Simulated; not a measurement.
`NC[SiH2][GeH3]` + NH₃ → `NC[SiH2]N` + GeH₄  (cleavage of the Si–Ge bond)

Computed with an electronic-structure code on PBE0-D4/def2-TZVP structures; ΔE is electronic, products minus reactants. CCSD(T)/CBS adds triple-zeta CCSD(T) − MP2 to the extrapolated MP2 energy (def2 sets, frozen cores). This one scheme is used for every species. Functionals use def2-TZVPP. For Ge outer-core shells are correlated without core-valence functions, which leaves a few kJ/mol of doubt a bond. Scalar relativity is left out up to krypton. Each species was taken in one conformer, which may not be the lowest.

`NC[SiH2][GeH3]`:

Z-matrix (Å, degrees):
```
C
Si 1 1.889
N 1 1.457 2 110.7
H 1 1.095 2 106.5 3 118.0
H 1 1.102 2 109.1 3 -127.7
Ge 2 2.382 1 110.6 3 58.3
H 2 1.490 1 109.4 3 177.7
H 2 1.487 1 110.5 3 -62.7
H 3 1.012 1 111.3 2 177.5
H 3 1.012 1 111.3 2 -63.2
H 6 1.538 2 111.7 1 -173.9
H 6 1.541 2 111.3 1 -53.6
H 6 1.540 2 110.8 1 65.7
```

NH₃:

Cartesian coordinates in Å:
```
N 0.022 0.234 0.156
H 0.318 0.389 -0.800
H 0.591 -0.518 0.525
H -0.931 -0.106 0.120
```

`NC[SiH2]N`:

Cartesian coordinates in Å:
```
N 0.174 0.082 -1.650
C -0.210 0.944 -0.529
Si 0.246 0.072 1.071
N -0.600 -1.423 1.059
H -0.138 0.467 -2.533
H 1.181 0.000 -1.705
H -1.299 1.054 -0.532
H 0.212 1.960 -0.563
H -0.157 0.859 2.269
H 1.741 -0.041 1.111
H -0.621 -1.906 0.173
H -0.529 -2.070 1.827
```

GeH₄:

```xyz
5

Ge    0.000    0.000    0.000
H    -0.046   -1.450    0.500
H    -0.129    0.018   -1.528
H     1.333    0.640    0.408
H    -1.158    0.792    0.620
```

CCSD(T)/CBS gives -0.32 eV.

Q: Another level gave -0.34 eV. Which?
A. PBE0/def2-TZVPP
B. SCS-MP2/def2-TZVPP
C. PBE-D4/def2-TZVPP
D. CCSD(T)/def2-TZVPP

A: D. CCSD(T)/def2-TZVPP -0.34, SCS-MP2/def2-TZVPP -0.42, PBE0 -0.27, PBE-D4 -0.20 eV.

Largest T1 diagnostic among the species: 0.012.

In def2-TZVPP, CCSD(T) changes the Hartree–Fock value by +0.21 eV (the triples alone add +0.03 eV) and MP2 changes it by +0.17 eV. The D4 term adds +0.03 eV with B3LYP and +0.02 eV with PBE0; it sums over pairs of atoms, weighted by their polarisabilities, and B3LYP, whose exchange is more repulsive, gets the larger term. From PBE to PBE0 (25 % exact exchange), in def2-TZVPP and without D4, ΔE moves by −0.05 eV.

B3LYP here is the variant with VWN-RPA as its local correlation; programs differ in this.

CCSD(T)/CBS has its own doubt, a few kJ/mol and more with outer-core shells, so smaller differences from it don't rank the levels.

Wall times of runs on species here (4 to 13 atoms): PBE0-D4/def2-TZVPP single point (4 runs), 0.46 to 4.2 s each on 2 to 4 threads; PBE-D4/def2-TZVPP single point (4 runs), 0.8 to 3.2 s each on 2 to 4 threads; PBE0-D4/def2-TZVP vibrational analysis (2 runs), 7.5 to 17 s each on 2 threads; PBE0-D4/def2-TZVP relaxation (4 runs), 2.4 to 48 s each on 2 to 4 threads; CCSD(T)/def2-TZVPP single point (4 runs), 1.6 s to 4.7 min each on 2 to 4 threads. They ran on various AMD EPYC and Arm Neoverse processors (where recorded). Some hosts were shared, and the program was a development build.
